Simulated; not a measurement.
Values are calculated unless marked as measured or tabulated.
Correlation energies from several functionals, in hartree. Species: Se+ [Ar] 3d10 4s2 4p3; Lu3+ [Xe] 4f14; Lu2+ [Xe] 4f14 6s1; Ar3+ [Ne] 3s2 3p3. Level of theory: non-relativistic Kohn-Sham, exchange-only LDA, spin-polarised, spherical densities, point nucleus (a radial shooting solver on a logarithmic mesh with Libxc functionals). Every spin shell is full or empty, so the densities are truly spherical. Functionals are evaluated on that one density, not self-consistently.

functional	Se+	Lu3+	Lu2+	Ar3+
PW92	-2.9831	-7.1099	-7.1370	-1.2290
VWN5	-2.9975	-7.1398	-7.1671	-1.2354
PZ	-2.9773	-7.1137	-7.1406	-1.2224
Wigner	-1.6811	-3.6999	-3.7148	-0.71116
Chachiyo	-2.9377	-7.0301	-7.0566	-1.2047
PBE	-1.5834	-4.1263	-4.1374	-0.56306
PBEsol	-1.8140	-4.6296	-4.6448	-0.66288
LYP	-1.5816	-3.7127	-3.7333	-0.62027
P86	-1.8013	-4.6423	-4.6582	-0.64448
AM05	-2.7557	-6.6838	-6.7078	-1.1147
OP (B88)	-1.5207	-3.6433	-3.6526	-0.59312
TPSS	-1.5863	-4.1258	-4.1353	-0.56931
revTPSS	-1.6106	-4.1607	-4.1712	-0.58274
r2SCAN	-1.6051	-4.1948	-4.2180	-0.56958
B95	-1.9012	-5.1353	-5.1462	-0.67622

Run times: 4 timed runs behind this needed 0.18 to 0.41 s of wall time each, on one thread (processor not recorded).
